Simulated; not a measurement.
Cost and result up the ladder for InMe2(TeMe) (C₃H₉InTe) (14 atoms). Total charge 0; singlet. Geometry: PBE-D4/def2-SVP.

```csv
atom,x (Å),y (Å),z (Å)
In1,-0.4936,0.5405,-0.3688
C2,0.1036,-1.2979,-1.3943
H3,0.8395,-1.0467,-2.1841
H4,-0.7825,-1.7608,-1.8711
H5,0.5628,-2.0179,-0.6914
C6,-1.7335,2.1577,-1.1560
H7,-2.4983,1.7558,-1.8489
H8,-1.0885,2.8675,-1.7122
H9,-2.2301,2.7021,-0.3306
Te10,0.4083,0.8799,2.1953
C11,1.5857,-0.9690,2.3167
H12,1.1588,-1.7343,1.6448
H13,1.5353,-1.3227,3.3625
H14,2.6325,-0.7540,2.0382
```

Hardware A = 2 threads of AMD EPYC 7R13 on a shared host; B = 2 threads of AMD EPYC 7R13 on a shared host and a share (18 GiB) of an NVIDIA H100 80GB HBM3. Times are rough, and most runs start from the orbitals of an earlier one. r2SCAN0-D4/def2-TZVP serves as the yardstick here, not as an exact answer. Differences are given only for rows in sets of like size (and for xTB, whose basis is part of the method), since another set adds its own error. Binding counts from free atoms at the same level (In doublet, C triplet, H doublet, Te triplet; other spins of the atoms weren't run), without zero-point energy or a counterpoise term.

In the def2 sets In, Te take a core potential; there is no spin–orbit coupling. B3LYP takes the VWN-RPA correlation. HSE06 is defined as in plane-wave codes, on full-range PBE exchange. Correlated methods freeze 11 core orbitals; core or outer-core shells of In, Te are correlated, in sets that lack core-valence functions. The rows differ in basis, and correlated rows in double-zeta sets carry the largest basis error.

Correlated methods converge slowly with the basis, most of all in double-zeta sets.

| level | functions | wall time | binding energy per atom (eV) | difference from r2SCAN0-D4/def2-TZVP (eV) |
| --- | --- | --- | --- | --- |
| PBE-D4/def2-SVP [A] | 139 | 2.3 s | 3.55 | – |
| PBE0-D4/def2-SVP [A] | 139 | 4 s | 3.51 | – |
| PBE0-D4/def2-TZVPD [B] | 307 | 4.3 s | 3.50 | 0.04 |
| PBE-D4/def2-TZVPD [B] | 307 | 4.5 s | 3.54 | 0.08 |
| PBE-D4/def2-TZVP (with forces) [A] | 247 | 5.5 s | 3.54 | 0.08 |
| B3LYP-D4/def2-TZVPD [B] | 307 | 6 s | 3.49 | 0.02 |
| B3LYP-D4/def2-TZVP [A] | 247 | 7.5 s | 3.49 | 0.02 |
| PBE0-D4/def2-TZVP [A] | 247 | 8 s | 3.50 | 0.04 |
| r2SCAN-D4/def2-TZVP [A] | 247 | 8 s | 3.50 | 0.03 |
| HSE06-D4/def2-TZVP [A] | 247 | 8.5 s | 3.51 | 0.04 |
| CCSD(T)/def2-SVP [B] | 139 | 8.5 s | 3.33 | – |
| MP2/def2-TZVP [A] | 247 | 9 s | 3.40 | -0.07 |
| r2SCAN0-D4/def2-TZVP [A] | 247 | 11 s | 3.47 | 0.00 |
